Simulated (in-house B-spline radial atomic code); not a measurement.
## Solving the quasi-particle equation for 6p of the actinium ion Ac³⁺

Configuration [Xe] 4f14 5d10 6s2 6p6, start PBE0; correlation leaves out the deepest shell. Computed with a B-spline radial code for spherical atoms: all electrons, scalar-relativistic (spin-free one-electron X2C), finite nucleus, each spin shell either full or empty, empty states to l = 9 with an (l + 1/2)⁻⁴ tail; G0W0 by contour deformation at full frequency.

Spin-orbit coupling, left out, splits p levels strongly here.

Spin-orbit coupling splits this shell strongly; the level is its average.

At the mean-field level ε = -42.968 eV the matrix elements are Σx = -24.479 eV, v_xc = -21.072 eV and Σc(ε) = -1.136 eV, and the slope of the correlation self-energy is dΣc/dω = -0.0547. The quasi-particle energy solves E = ε + Σx − v_xc + Σc(E).

Question: What does the linearised equation give?

Answer: Z = 1/(1 − dΣc/dω) = 1/1.0547 = 0.9481. The first-order shift is Σx − v_xc + Σc(ε) = -24.479 − (-21.072) + (-1.136) = -4.543 eV, so E ≈ ε + Z × shift = -42.968 + 0.9481 × (-4.543) = -47.275 eV.

Question: How does that compare with the full solution and with static screening?

Answer: Solving the equation at full frequency dependence gives E = -47.265 eV, where Σc = -0.889 eV and the weight is 0.943; the linearised value is off by 11 meV. Leaving Z out would give -47.511 eV. Static COHSEX puts -3.310 eV in place of Σc and gives -49.685 eV, 2.42 eV deeper.

The calculation behind this took 9.4 s (wall time) on one thread of Arm Neoverse N1. The host was shared with other jobs, which can slow a run.
